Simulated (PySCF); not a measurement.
## From B97-2/pcSseg-1 to BHandHLYP/pcSseg-1: the mean 13C shielding of 8 molecules

Settings: PySCF, density fitting, no solvent, no relativity; the PBE0-D3(BJ)/def2-SVP geometry of a molecule is the same in every run. Shieldings use GIAOs. B97-2: 21 % exact exchange; BHandHLYP: 50 % exact exchange.

Mean 13C shielding (ppm):

| molecule | B97-2/pcSseg-1 | BHandHLYP/pcSseg-1 |
| --- | --- | --- |
| C#CC(C)(C)C | 135.7 | 135.0 |
| C1=CCCC=C1 | 88.2 | ? |
| F[C@H]1CC[SiH2][SiH2]1 | 140.2 | 142.2 |
| C=C1CC(C)C1 | 118.1 | 117.4 |
| C=CCC1=CC1 | 93.9 | 91.7 |
| C=CC(C)C=C | 84.5 | 81.9 |
| C=C1CCCC1 | 117.1 | 116.6 |
| CC=C=C=CC | 82.5 | 80.0 |

**Question.** Predict the missing value of `C1=CCCC=C1` from the other molecules.

**Answer.** The functional change moves the other 7 molecules by -1.0 ppm on average (standard deviation 1.6), which puts `C1=CCCC=C1` at 88.2 − 1.0 = 87.2 ppm. A straight line through the pairs, y = 1.061x − 7.79, gives 85.8 ppm. The run gave 85.5 ppm: the mean change misses by 1.7, the line by 0.3 ppm.

**Question.** Which of the two rules would one have trusted beforehand?

**Answer.** Leaving out each listed molecule in turn and predicting it from the rest, the mean change misses by 1.40 ppm on average and the line by 0.68; so the fitted line, and for `C1=CCCC=C1` it was the closer one.

**Question.** Is the change the same for all, and does it alter the order of the molecules?

**Answer.** Among the 7 molecules with both values given it runs from -2.6 ppm for `C=CC(C)C=C` to +2.0 ppm for `F[C@H]1CC[SiH2][SiH2]1`; `C1=CCCC=C1` moves by -2.7 ppm, outside this range. The change is not of one sign for all. No pair among the 7 changes order.

The figures describe these molecules alone; neither level is taken as the truth.

Wall-clock times with 14 to 16 atoms in the input: B97-2/pcSseg-1 NMR shielding (8 runs), 10 to 25 s each; BHandHLYP/pcSseg-1 NMR shielding (8 runs), 10 to 23 s each. They ran on one thread of Arm Neoverse V2 or Intel Xeon Platinum 8488C (where recorded). Each time covers all that its run computed. Some hosts were shared with other jobs, which can slow a run.
